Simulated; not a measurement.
**Molecular dynamics of CH4BFO2SSi**

input.yaml

```yaml
crystal:
  periodic: [false, false, false]
  atoms:
    - { symbol: O, position_ang: [-0.744107, -1.786523, -0.550265] }
    - { symbol: Si, position_ang: [0.976685, -1.11515, -0.317265] }
    - { symbol: B, position_ang: [0.570934, 0.575162, 0.849684] }
    - { symbol: C, position_ang: [0.667321, 1.263153, -0.59164] }
    - { symbol: F, position_ang: [0.547869, 2.544786, -0.890475] }
    - { symbol: S, position_ang: [-1.246631, 0.486522, 1.482696] }
    - { symbol: O, position_ang: [0.855984, 0.493129, -1.559061] }
    - { symbol: H, position_ang: [-1.270028, -1.613192, 0.28132] }
    - { symbol: H, position_ang: [0.294647, -2.570459, -0.703149] }
    - { symbol: H, position_ang: [1.320102, 0.971934, 1.705161] }
    - { symbol: H, position_ang: [-1.907275, 0.693638, 0.313693] }
basis:
  gaussian: { orbitals: cc-pVDZ }
hamiltonian:
  xc: b3lyp
md:
  timestep: 0.5
  n_steps: 105
  ensemble: nve
  temperature: 100.0
  initial_velocities: maxwell_boltzmann
  seed: 9095
```

Run as:

```bash
$ dft run input.yaml --threads 2 --pin off --max-ram 3072MiB --backend cpu --events-out ev --progress --plain --runs-dir out
```

It starts at the highest image of a converged band. Of that band: The profile has 2 maxima (images 1, 4) with wells between them (image 2): this band takes more than one step, which may be the mechanism or a detour left from its start path. A structure lower than the first end lies on the path between it and the top, so the climb from that side starts below the end, which may itself be a saddle point or a shallow side well. Neighbouring images differ by up to 2.7 eV, so the band resolves the path poorly. A vibrational analysis at the climbing image gives one clearly imaginary mode, 1522i cm⁻¹: a first-order saddle point.

Output, in part (one step line in 2, the closing report, with atoms numbered from 0):

```
md step     0: t =     0.00 fs  T =   100.0 K  F+E_penalty+E_count = -27302.17621939 eV  E_kin = 0.116334 eV  conserved = -27302.05988539 eV  (30 SCF iters)
md step     2: t =     1.00 fs  T =    95.5 K  F+E_penalty+E_count = -27302.17096745 eV  E_kin = 0.111137 eV  conserved = -27302.05983048 eV  (27 SCF iters)
md step     4: t =     2.00 fs  T =    85.1 K  F+E_penalty+E_count = -27302.15865095 eV  E_kin = 0.098957 eV  conserved = -27302.05969409 eV  (27 SCF iters)
md step     6: t =     3.00 fs  T =    75.4 K  F+E_penalty+E_count = -27302.14736413 eV  E_kin = 0.087765 eV  conserved = -27302.05959951 eV  (27 SCF iters)
md step     8: t =     4.00 fs  T =    71.4 K  F+E_penalty+E_count = -27302.14272506 eV  E_kin = 0.083101 eV  conserved = -27302.05962411 eV  (27 SCF iters)
md step    10: t =     5.00 fs  T =    72.1 K  F+E_penalty+E_count = -27302.14353115 eV  E_kin = 0.083831 eV  conserved = -27302.05969990 eV  (27 SCF iters)
md step    12: t =     6.00 fs  T =    73.8 K  F+E_penalty+E_count = -27302.14555473 eV  E_kin = 0.085852 eV  conserved = -27302.05970315 eV  (27 SCF iters)
md step    14: t =     7.00 fs  T =    76.6 K  F+E_penalty+E_count = -27302.14866909 eV  E_kin = 0.089078 eV  conserved = -27302.05959080 eV  (34 SCF iters)
md step    16: t =     8.00 fs  T =    86.3 K  F+E_penalty+E_count = -27302.15974496 eV  E_kin = 0.100338 eV  conserved = -27302.05940660 eV  (34 SCF iters)
md step    18: t =     9.00 fs  T =   112.7 K  F+E_penalty+E_count = -27302.19032657 eV  E_kin = 0.131099 eV  conserved = -27302.05922718 eV  (34 SCF iters)
md step    20: t =    10.00 fs  T =   165.8 K  F+E_penalty+E_count = -27302.25204273 eV  E_kin = 0.192870 eV  conserved = -27302.05917281 eV  (30 SCF iters)
md step    22: t =    11.00 fs  T =   249.2 K  F+E_penalty+E_count = -27302.34940947 eV  E_kin = 0.289896 eV  conserved = -27302.05951385 eV  (34 SCF iters)
md step    24: t =    12.00 fs  T =   348.5 K  F+E_penalty+E_count = -27302.46589726 eV  E_kin = 0.405403 eV  conserved = -27302.06049423 eV  (33 SCF iters)
md step    26: t =    13.00 fs  T =   428.2 K  F+E_penalty+E_count = -27302.55909927 eV  E_kin = 0.498173 eV  conserved = -27302.06092614 eV  (33 SCF iters)
md step    28: t =    14.00 fs  T =   490.4 K  F+E_penalty+E_count = -27302.62965300 eV  E_kin = 0.570529 eV  conserved = -27302.05912383 eV  (33 SCF iters)
md step    30: t =    15.00 fs  T =   607.4 K  F+E_penalty+E_count = -27302.76659783 eV  E_kin = 0.706594 eV  conserved = -27302.06000374 eV  (33 SCF iters)
md step    32: t =    16.00 fs  T =   736.3 K  F+E_penalty+E_count = -27302.91963097 eV  E_kin = 0.856587 eV  conserved = -27302.06304382 eV  (33 SCF iters)
md step    34: t =    17.00 fs  T =   754.9 K  F+E_penalty+E_count = -27302.94054481 eV  E_kin = 0.878162 eV  conserved = -27302.06238244 eV  (33 SCF iters)
md step    36: t =    18.00 fs  T =   687.3 K  F+E_penalty+E_count = -27302.85988188 eV  E_kin = 0.799554 eV  conserved = -27302.06032762 eV  (34 SCF iters)
md step    38: t =    19.00 fs  T =   636.0 K  F+E_penalty+E_count = -27302.79900678 eV  E_kin = 0.739838 eV  conserved = -27302.05916905 eV  (31 SCF iters)
md step    40: t =    20.00 fs  T =   664.4 K  F+E_penalty+E_count = -27302.83224488 eV  E_kin = 0.772981 eV  conserved = -27302.05926413 eV  (34 SCF iters)
md step    42: t =    21.00 fs  T =   766.2 K  F+E_penalty+E_count = -27302.95206999 eV  E_kin = 0.891321 eV  conserved = -27302.06074941 eV  (33 SCF iters)
md step    44: t =    22.00 fs  T =   861.1 K  F+E_penalty+E_count = -27303.06462149 eV  E_kin = 1.001736 eV  conserved = -27302.06288542 eV  (33 SCF iters)
md step    46: t =    23.00 fs  T =   855.1 K  F+E_penalty+E_count = -27303.05636835 eV  E_kin = 0.994754 eV  conserved = -27302.06161450 eV  (33 SCF iters)
md step    48: t =    24.00 fs  T =   816.0 K  F+E_penalty+E_count = -27303.00707420 eV  E_kin = 0.949321 eV  conserved = -27302.05775282 eV  (33 SCF iters)
md step    50: t =    25.00 fs  T =   884.3 K  F+E_penalty+E_count = -27303.08977810 eV  E_kin = 1.028689 eV  conserved = -27302.06108898 eV  (33 SCF iters)
md step    52: t =    26.00 fs  T =   936.4 K  F+E_penalty+E_count = -27303.15258644 eV  E_kin = 1.089404 eV  conserved = -27302.06318292 eV  (33 SCF iters)
md step    54: t =    27.00 fs  T =   870.9 K  F+E_penalty+E_count = -27303.07411654 eV  E_kin = 1.013128 eV  conserved = -27302.06098875 eV  (33 SCF iters)
md step    56: t =    28.00 fs  T =   778.1 K  F+E_penalty+E_count = -27302.96431769 eV  E_kin = 0.905243 eV  conserved = -27302.05907470 eV  (33 SCF iters)
md step    58: t =    29.00 fs  T =   756.7 K  F+E_penalty+E_count = -27302.93912857 eV  E_kin = 0.880277 eV  conserved = -27302.05885149 eV  (33 SCF iters)
md step    60: t =    30.00 fs  T =   817.7 K  F+E_penalty+E_count = -27303.01177908 eV  E_kin = 0.951306 eV  conserved = -27302.06047356 eV  (32 SCF iters)
md step    62: t =    31.00 fs  T =   876.2 K  F+E_penalty+E_count = -27303.08225189 eV  E_kin = 1.019281 eV  conserved = -27302.06297136 eV  (33 SCF iters)
md step    64: t =    32.00 fs  T =   826.5 K  F+E_penalty+E_count = -27303.02304852 eV  E_kin = 0.961445 eV  conserved = -27302.06160373 eV  (32 SCF iters)
md step    66: t =    33.00 fs  T =   747.3 K  F+E_penalty+E_count = -27302.92705084 eV  E_kin = 0.869366 eV  conserved = -27302.05768466 eV  (33 SCF iters)
md step    68: t =    34.00 fs  T =   783.9 K  F+E_penalty+E_count = -27302.97336374 eV  E_kin = 0.911901 eV  conserved = -27302.06146324 eV  (33 SCF iters)
md step    70: t =    35.00 fs  T =   796.9 K  F+E_penalty+E_count = -27302.98999201 eV  E_kin = 0.927013 eV  conserved = -27302.06297878 eV  (33 SCF iters)
md step    72: t =    36.00 fs  T =   700.4 K  F+E_penalty+E_count = -27302.87532425 eV  E_kin = 0.814791 eV  conserved = -27302.06053291 eV  (33 SCF iters)
md step    74: t =    37.00 fs  T =   594.7 K  F+E_penalty+E_count = -27302.75072472 eV  E_kin = 0.691793 eV  conserved = -27302.05893146 eV  (34 SCF iters)
md step    76: t =    38.00 fs  T =   564.0 K  F+E_penalty+E_count = -27302.71505899 eV  E_kin = 0.656067 eV  conserved = -27302.05899204 eV  (31 SCF iters)
md step    78: t =    39.00 fs  T =   607.0 K  F+E_penalty+E_count = -27302.76661879 eV  E_kin = 0.706160 eV  conserved = -27302.06045852 eV  (34 SCF iters)
md step    80: t =    40.00 fs  T =   647.9 K  F+E_penalty+E_count = -27302.81623251 eV  E_kin = 0.753744 eV  conserved = -27302.06248856 eV  (34 SCF iters)
md step    82: t =    41.00 fs  T =   602.6 K  F+E_penalty+E_count = -27302.76230473 eV  E_kin = 0.701051 eV  conserved = -27302.06125372 eV  (34 SCF iters)
md step    84: t =    42.00 fs  T =   546.4 K  F+E_penalty+E_count = -27302.69323732 eV  E_kin = 0.635673 eV  conserved = -27302.05756407 eV  (34 SCF iters)
md step    86: t =    43.00 fs  T =   617.2 K  F+E_penalty+E_count = -27302.77916235 eV  E_kin = 0.718050 eV  conserved = -27302.06111243 eV  (34 SCF iters)
md step    88: t =    44.00 fs  T =   678.1 K  F+E_penalty+E_count = -27302.85227975 eV  E_kin = 0.788836 eV  conserved = -27302.06344408 eV  (33 SCF iters)
md step    90: t =    45.00 fs  T =   612.9 K  F+E_penalty+E_count = -27302.77425695 eV  E_kin = 0.713062 eV  conserved = -27302.06119535 eV  (34 SCF iters)
md step    92: t =    46.00 fs  T =   512.0 K  F+E_penalty+E_count = -27302.65487299 eV  E_kin = 0.595671 eV  conserved = -27302.05920246 eV  (34 SCF iters)
md step    94: t =    47.00 fs  T =   477.5 K  F+E_penalty+E_count = -27302.61440605 eV  E_kin = 0.555468 eV  conserved = -27302.05893797 eV  (34 SCF iters)
md step    96: t =    48.00 fs  T =   524.5 K  F+E_penalty+E_count = -27302.67043895 eV  E_kin = 0.610115 eV  conserved = -27302.06032378 eV  (34 SCF iters)
md step    98: t =    49.00 fs  T =   579.3 K  F+E_penalty+E_count = -27302.73655787 eV  E_kin = 0.673941 eV  conserved = -27302.06261733 eV  (34 SCF iters)
md step   100: t =    50.00 fs  T =   542.4 K  F+E_penalty+E_count = -27302.69265972 eV  E_kin = 0.630986 eV  conserved = -27302.06167356 eV  (33 SCF iters)
md step   102: t =    51.00 fs  T =   475.6 K  F+E_penalty+E_count = -27302.61080975 eV  E_kin = 0.553333 eV  conserved = -27302.05747703 eV  (33 SCF iters)
md step   104: t =    52.00 fs  T =   534.4 K  F+E_penalty+E_count = -27302.68257434 eV  E_kin = 0.621643 eV  conserved = -27302.06093110 eV  (32 SCF iters)
md step   105: t =    52.50 fs  T =   576.3 K  F+E_penalty+E_count = -27302.73337059 eV  E_kin = 0.670383 eV  conserved = -27302.06298720 eV  (29 SCF iters)
Total energy: -27302.73361271 eV, -1003.3569538096 hartree
Atom 0 at    -1.039982    -1.985560    -0.413614 Å, force     1.739821    -0.275717     1.686463 eV/Å
Atom 1 at     1.375983    -1.090575    -0.349283 Å, force    -1.809017     0.803659     0.245550 eV/Å
Atom 2 at     0.490093     0.551741     0.836364 Å, force     0.195288     0.480208    -0.531808 eV/Å
Atom 3 at     0.561420     1.286057    -0.617788 Å, force     0.807351     0.330737     0.265720 eV/Å
Atom 4 at     0.678672     2.618646    -0.915046 Å, force    -0.334656    -1.221708     0.387369 eV/Å
Atom 5 at    -1.348615     0.452244     1.506129 Å, force    -0.055119    -0.504924    -0.168519 eV/Å
Atom 6 at     0.745752     0.524720    -1.593066 Å, force     0.019642    -0.273922     0.021847 eV/Å
Atom 7 at    -1.361089    -1.147949     0.017977 Å, force    -0.319973    -0.056614    -0.398238 eV/Å
Atom 8 at    -1.104179    -2.048556    -1.353195 Å, force    -0.598962     0.527879    -1.312541 eV/Å
Atom 9 at     1.139187     1.058210     1.717103 Å, force     0.258937     0.060895    -0.089814 eV/Å
Atom 10 at    -2.008839     1.269631     0.650259 Å, force     0.096690     0.129506    -0.106028 eV/Å
Dipole moment:    -0.015869    -0.239465    -0.452494 e Å
```

The run went to its last step. The conserved energy stayed within 0.32 meV per atom of its start (net change -0.28 meV per atom), so the integration is sound. The system heated up, since it started high on the potential surface and ran downhill. A run of 0.052 ps of so small a system gives no equilibrium averages. The orbitals stay closed-shell, which can raise the energy where a bond breaks towards radicals; this wasn't checked here.

The step under study would form O1–H9 and break Si2–H9. These pairs go: O1–H9 1.31 → 0.94 Å, Si2–H9 1.65 → 2.84 Å. In the last frame they stand as after the step (other bonds may differ from the relaxed reactants and products). Also parted: O1–Si2 1.86 → 2.58 Å. It ends as CH2BFOSSi + H2O. Pairs count as bonded within 1.25 times the sum of covalent radii (0.12 Å more for H–H).

Last frame:

```xyz
11
Properties=species:S:1:pos:R:3
O -1.040 -1.986 -0.414
Si 1.376 -1.091 -0.349
B 0.490 0.552 0.836
C 0.561 1.286 -0.618
F 0.679 2.619 -0.915
S -1.349 0.452 1.506
O 0.746 0.525 -1.593
H -1.361 -1.148 0.018
H -1.104 -2.049 -1.353
H 1.139 1.058 1.717
H -2.009 1.270 0.650
```

Time of the run: 6.2 min on 2 threads of Intel(R) Xeon(R) Platinum 8488C (Sapphire Rapids), with other jobs on the host, peak memory 0.35 GiB.
